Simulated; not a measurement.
Reaction (isomerisation): `[SiH3]N[CH2][GeH3]` → `NC[SiH2][GeH3]`

Computed with an electronic-structure code on PBE0-D4/def2-TZVP structures; ΔE is electronic, products minus reactants. CCSD(T)/CBS is the MP2 limit (def2-TZVPP, def2-QZVPP) plus CCSD(T) − MP2 in def2-TZVPP, frozen cores. For Ge outer-core shells are correlated without core-valence functions, which leaves a few kJ/mol of doubt a bond. Scalar relativity is left out up to krypton. Each species was taken in one conformer, which may not be the lowest.

`[SiH3]N[CH2][GeH3]`:

Z-matrix (Å, degrees):
```
Si
N 1 1.719
H 1 1.486 2 107.4
H 1 1.495 2 114.8 3 120.7
H 1 1.488 2 108.5 3 -119.9
C 2 1.449 1 122.7 3 175.5
H 2 1.008 1 118.1 3 -31.1
Ge 6 1.970 2 111.2 1 -150.8
H 6 1.099 2 113.5 1 85.4
H 6 1.095 2 109.1 1 -33.0
H 8 1.542 6 108.2 2 -52.6
H 8 1.540 6 111.1 2 -172.2
H 8 1.537 6 110.1 2 66.1
```

`NC[SiH2][GeH3]`:

Cartesian coordinates in Å:
```
N -1.769 -0.814 0.003
C -1.031 -0.126 1.053
Si 0.830 -0.265 0.761
Ge 1.416 0.650 -1.358
H -2.766 -0.781 0.172
H -1.606 -0.388 -0.901
H -1.296 0.934 1.194
H -1.233 -0.623 2.008
H 1.261 -1.687 0.815
H 1.555 0.495 1.819
H 1.156 2.168 -1.389
H 2.900 0.417 -1.688
H 0.582 0.019 -2.491
```

```tsv
species	CCSD/CBS(def2) energy (Eh)
`[SiH3]N[CH2][GeH3]`	-2463.32365
`NC[SiH2][GeH3]`	-2463.31590
```

Problem. Work out ΔE.

Solution. ΔE = (-2463.31590) − (-2463.32365) = 0.00775 Eh = +0.21 eV. CCSD(T)/CBS gives +0.20 eV.

Largest T1 diagnostic among the species: 0.011.

In def2-TZVPP, CCSD(T) changes the Hartree–Fock value by −0.13 eV (the triples alone add −0.01 eV) and MP2 changes it by −0.07 eV. From PBE to PBE0 (25 % exact exchange), in def2-TZVPP and without D4, ΔE moves by +0.04 eV.

Wall times of runs on species here (13 atoms): PBE0-D4/def2-TZVPP single point (2 runs), 4.2 to 4.4 s each; MP2/def2-QZVPP single point (2 runs), 33 to 38 s each; PBE0-D4/def2-TZVP relaxation (2 runs), 48 to 52 s each; PBE0-D4/def2-TZVP vibrational analysis, 2.3 min; CCSD(T)/def2-TZVPP single point (2 runs), 4.7 to 5.3 min each. They ran on 4 threads of Arm Neoverse V1 (where recorded). Some hosts were shared with other jobs. The program was a development build.
